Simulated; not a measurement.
A set of 12 reactions (redistribution), with CCSD(T)/CBS values in kJ/mol:

```
                                                                                     reaction      ΔE
                                    `CC1C[SiH2]1` + `CCB(S)Cl` → `C[C@H]1C[Si@H]1Cl` + `CCBS`    -7.6
                           `[BH2][AlH][OH]` + `C=CO[SiH2]F` → `C=[CH][AlH][OH]` + `BO[SiH2]F`  -242.7
                            `C[SiH](O)[SnH3]` + `BC(=C)BO` → `B[C](=C)[SnH3]` + `C[SiH](O)BO`    88.5
   `F[Si](F)(Cl)Cl` + `O[Si@@H](Cl)O[Si@H](F)Cl` → `O[SiH](Cl)O[Si](F)(F)Cl` + `F[SiH](Cl)Cl`     1.2
                    `C[Si](C)(F)I` + `B[CH2][SnH2][F]` → `C[Si](F)(F)I` + `B[CH2][SnH2][CH3]`   -69.2
           `[F][Sb]([F])[Cl]` + `O[SiH](F)C[SiH3]` → `[OH][Sb]([F])[F]` + `F[SiH](Cl)C[SiH3]`    38.0
                             `[NH2][AlH2]` + `C[SiH](C)[GeH3]` → `C[SiH](C)[AlH][NH2]` + GeH₄    22.6
        `C[O][AlH][F]` + `[F][Ti]([F])([F])[SeH]` → `C[O][AlH][SeH]` + `[F][Ti]([F])([F])[F]`     1.3
  `N[SiH](O)[SiH2]F` + `[SiH3][CH2][SnH2][SH]` → `N[SiH](O)[SiH2][SiH3]` + `F[CH2][SnH2][SH]`   234.9
                      `C[SiH](O)[SnH3]` + `N[SiH](Cl)Br` → `N[SiH](O)[SnH3]` + `C[SiH](Cl)Br`    -5.8
              `[Cl][GaH][GeH3]` + `[SiH3][Se][GeH3]` → `[GeH3][Se][GeH3]` + `[SiH3][GaH][Cl]`    24.7
`F[Si](F)(Cl)Cl` + `Cl[SiH2][GeH]1[CH2][O]1` → `F[Si](F)(Cl)[SiH2]Cl` + `[Cl][GeH]1[CH2][O]1`    59.9
```

Program: an electronic-structure code. Geometries: PBE0-D4/def2-TZVP. ΔE: electronic, gas phase. CCSD(T)/CBS is the MP2 limit (def2-TZVPP, def2-QZVPP) plus CCSD(T) − MP2 in def2-TZVPP, frozen cores. This one scheme is used for every species. DFT in def2-TZVPP. B3LYP here is the variant with VWN-RPA as its local correlation; programs differ in this. def2 core potentials past Kr. For Br, Ga, Ge, I, Sb, Se, Sn, Ti outer-core shells are correlated without core-valence functions, which leaves a few kJ/mol of doubt a bond. Scalar relativity is left out up to krypton. Each species was taken in one conformer, which may not be the lowest.

Question: Give the mean, mean absolute and largest difference (level minus CCSD(T)/CBS, kJ/mol) for: PBE-D4, r2SCAN-D4, ωB97X-V, ωB97M-V, B2PLYP, r2SCAN, B3LYP, MP2/def2-TZVPP, CCSD/def2-TZVPP, HF/def2-QZVPP, MP2/def2-QZVPP, SCS-MP2/def2-QZVPP, HF/CBS(def2), MP2/CBS(def2). (An estimate is asked.)

Answer: the program gave:
```csv
level,mean,mean absolute,largest
PBE-D4,-2.2,9.3,-36.2
r2SCAN-D4,-0.4,4.7,-16.9
ωB97X-V,-2.4,6.1,-16.6
ωB97M-V,-0.5,3.0,-11.1
B2PLYP,-0.6,2.0,-6.9
r2SCAN,-0.4,4.7,-17.2
B3LYP,-1.3,5.4,-20.2
MP2/def2-TZVPP,0.2,4.1,13.6
CCSD/def2-TZVPP,-2.4,2.9,-9.1
HF/def2-QZVPP,-2.5,5.8,-15.3
MP2/def2-QZVPP,1.5,4.5,17.9
SCS-MP2/def2-QZVPP,0.1,2.5,12.2
HF/CBS(def2),-2.5,5.9,-15.3
MP2/CBS(def2),2.3,5.0,19.4
```

The largest T1 diagnostic in the set is 0.023, for `[F][Ti]([F])([F])[F]` (customary mark 0.02).

CCSD(T)/CBS is a level of theory with its own doubt, and the functionals carry their triple-zeta basis error, so these figures describe this set and don't rank the functionals.

Wall times of runs on species here (4 to 15 atoms): PBE-D4/def2-TZVPP single point (46 runs), 0.8 to 11 s each on 2 to 4 threads, plus one NVIDIA H100 GPU for 4 of the runs; r2SCAN-D4/def2-TZVPP single point (46 runs), 1.4 to 15 s each on 2 to 4 threads, plus one NVIDIA H100 GPU for 4 of the runs; wB97X-V/def2-TZVPP single point (46 runs), 1.9 to 27 s each on 2 to 4 threads, plus one NVIDIA H100 GPU for 4 of the runs; MP2/def2-QZVPP single point (41 runs), 3.8 to 55 s each on 2 to 4 threads, plus one NVIDIA H100 GPU for 5 of the runs; PBE0-D4/def2-TZVP relaxation (46 runs), 2.5 s to 2.1 min each on 2 to 4 threads, plus one NVIDIA H100 GPU for 6 of the runs; PBE0-D4/def2-TZVP vibrational analysis (27 runs), 17 s to 6.6 min each on 2 to 4 threads, plus one NVIDIA H100 GPU for one of the runs. They ran on various AMD EPYC, Arm Neoverse and Intel Xeon processors (where recorded). Some hosts and some GPUs were shared with other jobs. The program was a development build.
